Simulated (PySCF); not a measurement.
CH3BBr2. Atoms are numbered in the order given.

```xyz
7

B      0.0231    -0.6418     0.0000
Br    -0.0006     0.3455     1.6505
Br    -0.0006     0.3455    -1.6505
C      0.0076    -2.2002     0.0000
H      0.4683    -2.6296    -0.9018
H     -1.0532    -2.5182     0.0000
H      0.4683    -2.6296     0.9018
```
Charge 0, spin multiplicity 1.

Coordinates come from a B3LYP-D3(BJ)/def2-SVP optimisation.

Calculation: M06-2X/def2-TZVP in PySCF.

ESP charges are fitted to the potential on shells at 1.4 to 2.0 van der Waals radii. Atomic charges (e):

```json
[
 {"atom": "B1", "Mulliken": "0.16", "IAO": "0.10", "meta-Löwdin": "0.15", "Löwdin": "-1.25", "ESP fit": "0.23"},
 {"atom": "Br2", "Mulliken": "-0.11", "IAO": "-0.02", "meta-Löwdin": "-0.06", "Löwdin": "0.53", "ESP fit": "-0.11"},
 {"atom": "Br3", "Mulliken": "-0.11", "IAO": "-0.02", "meta-Löwdin": "-0.06", "Löwdin": "0.53", "ESP fit": "-0.11"},
 {"atom": "C4", "Mulliken": "-0.44", "IAO": "-0.58", "meta-Löwdin": "-0.45", "Löwdin": "-0.29", "ESP fit": "-0.42"},
 {"atom": "H5", "Mulliken": "0.16", "IAO": "0.17", "meta-Löwdin": "0.14", "Löwdin": "0.15", "ESP fit": "0.13"},
 {"atom": "H6", "Mulliken": "0.17", "IAO": "0.18", "meta-Löwdin": "0.15", "Löwdin": "0.17", "ESP fit": "0.14"},
 {"atom": "H7", "Mulliken": "0.16", "IAO": "0.17", "meta-Löwdin": "0.14", "Löwdin": "0.15", "ESP fit": "0.13"}
]
```

Task: Give the Mayer and Wiberg (Löwdin basis) orders of the bonds. (The exact figures need the calculation; the answer reports its results.)

Result: 
```csv
bond,Mayer,Wiberg
B1–Br2,1.30,2.07
B1–Br3,1.30,2.07
B1–C4,1.05,1.41
C4–H5,0.95,0.86
C4–H6,0.92,0.83
C4–H7,0.95,0.86
```
